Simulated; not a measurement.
`C=C[Si](F)(F)Cl` → `F[Si]F` + `C=CCl` at 400 K and 1 bar (silylene formation by 1,1-elimination).

Computed with an electronic-structure code on PBE0-D4/def2-TZVP structures; ΔE is electronic, products minus reactants. CCSD(T)/CBS is the MP2 limit (def2-TZVPP, def2-QZVPP) plus CCSD(T) − MP2 in def2-TZVPP, frozen cores. This one scheme is used for every species. Each species was taken in one conformer, which may not be the lowest.

| species | CCSD(T)/CBS energy (Eh) | H − E (kJ/mol) | S (J/(mol·K)) |
| --- | --- | --- | --- |
| `C=C[Si](F)(F)Cl` | -1026.53542 | 167.2 | 390.5 |
| `F[Si]F` | -488.75686 | 28.3 | 270.5 |
| `C=CCl` | -537.65823 | 130.0 | 280.5 |

H − E and S are ideal-gas, rigid-rotor, harmonic terms from PBE0-D4/def2-TZVP, for one conformer and one mirror image of each species. 1 Eh = 2625.50 kJ/mol, R = 8.31446 J/(mol·K).

**Question.** By hand: ΔE, ΔH, ΔS and ΔG.

**Answer.** ΔE = (-488.75686) + (-537.65823) − (-1026.53542) = 0.12033 Eh = 315.9 kJ/mol. Δ(H − E) = 28.3 + 130.0 − 167.2 = -8.9, so ΔH = 307.0 kJ/mol. ΔS = 270.5 + 280.5 − 390.5 = 160.5 J/(mol·K). ΔG = 307.0 − 400 × (160.5)/1000 = 242.8 kJ/mol.

**Question.** By hand: the equilibrium constant, and the temperature at which ΔG would vanish if ΔH and ΔS stayed fixed.

**Answer.** log₁₀ K = −ΔG/(RT ln 10) = -31.7. ΔG = 0 at ΔH/ΔS = 1913 K.

The number of gas molecules changes by +1, which sets the sign of ΔS. A doubt of 5 kJ/mol in ΔE shifts log₁₀ K by 0.7 here. Other conformers and mirror images would add mixing entropy, several J/(mol·K) or more a flexible species. These are equilibria of isolated gas molecules and say nothing of rates. Largest T1 diagnostic: 0.015 (customary marks: 0.02 for closed shells, 0.045 for open ones).

Wall-clock times of runs on species here (3 to 9 atoms): PBE0-D4/def2-TZVPP single point (3 runs), 0.6 to 3.3 s each; PBE0-D4/def2-TZVP relaxation (3 runs), 4.2 to 34 s each; PBE0-D4/def2-TZVP vibrational analysis (3 runs), 4.3 s to 2.5 min each; CCSD(T)/def2-QZVPP single point (2 runs), 9 to 41 s each. They ran on 2 to 4 threads of Intel Xeon Platinum 8488C (where recorded). Some hosts were shared, and the program was a development build.
